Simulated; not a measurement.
Gas-phase electronic energies from the program, PBE0-D4/def2-TZVP geometries. CCSD(T)/CBS adds triple-zeta CCSD(T) − MP2 to the extrapolated MP2 energy (def2 sets, frozen cores). This one scheme is used for every species. Functionals use def2-TZVPP. Open shells (•) are unrestricted, without spin–orbit coupling. Each species was taken in one conformer, which may not be the lowest.

`O[SiH2]OCF` → `[O]CF`• + `O[SiH2]`•  (homolysis of the O–Si bond)

`O[SiH2]OCF`:

```xyz
10

O    -0.019    1.046    1.650
Si    0.889   -0.023    0.798
O    -0.019   -0.852   -0.307
C    -0.787   -0.289   -1.296
F     0.010    0.318   -2.239
H    -0.639    0.700    2.294
H     1.440   -1.094    1.656
H     1.928    0.794    0.143
H    -1.459    0.483   -0.902
H    -1.345   -1.083   -1.798
```

`[O]CF`•:

Cartesian coordinates in Å:
```
O -0.558 -1.145 -0.301
C -0.008 0.005 -0.030
F 0.479 0.139 1.250
H 0.835 0.185 -0.728
H -0.748 0.816 -0.191
```

`O[SiH2]`•:

Cartesian coordinates in Å:
```
O 0.513 -0.961 -0.279
Si -0.534 0.304 -0.091
H 0.594 -1.576 0.451
H -0.266 1.044 1.183
H -0.307 1.189 -1.264
```

CCSD(T)/CBS gives +515.7 kJ/mol.

(1) Another level gave +460.2 kJ/mol. Which?
A. r2SCAN/def2-TZVPP
B. B2PLYP/def2-TZVPP
C. PBE/def2-TZVPP
D. PBE-D4/def2-TZVPP

Largest T1 diagnostic among the species: 0.021.

Results:

(1) A. r2SCAN 460.2, PBE 448.1, B2PLYP 488.6, PBE-D4 455.6 kJ/mol.

From PBE to PBE0 (25 % exact exchange), in def2-TZVPP and without D4, ΔE moves by +16.0 kJ/mol. The D4 term adds +11.9 kJ/mol with B3LYP and +6.5 kJ/mol with PBE0; it sums over pairs of atoms, weighted by their polarisabilities, and B3LYP, whose exchange is more repulsive, gets the larger term. In def2-TZVPP, CCSD(T) changes the Hartree–Fock value by +113.6 kJ/mol (the triples alone add +6.7 kJ/mol) and MP2 changes it by +152.0 kJ/mol; breaking electron pairs costs correlation energy, which Hartree–Fock lacks.

B3LYP here is the variant with VWN-RPA as its local correlation; programs differ in this.

CCSD(T)/CBS has its own doubt, a few kJ/mol and more with outer-core shells, so smaller differences from it don't rank the levels.

Wall times of runs on species here (5 to 10 atoms): PBE0-D4/def2-TZVPP single point (3 runs), 1.7 to 3.9 s each on 2 to 4 threads; PBE-D4/def2-TZVPP single point (3 runs), 1.8 to 3.4 s each on 2 to 4 threads; CCSD(T)/def2-TZVPP single point (3 runs), 2.5 s to 3.5 min each on 2 to 4 threads, plus one NVIDIA H100 GPU for one of the runs; PBE0-D4/def2-TZVP relaxation (3 runs), 12 s to 2.8 min each on 2 to 4 threads; PBE0-D4/def2-TZVP vibrational analysis (2 runs), 21 to 35 s each on 2 threads. They ran on AMD EPYC 7R13 or Arm Neoverse N1 (where recorded). Some hosts and some GPUs were shared, and the program was a development build.
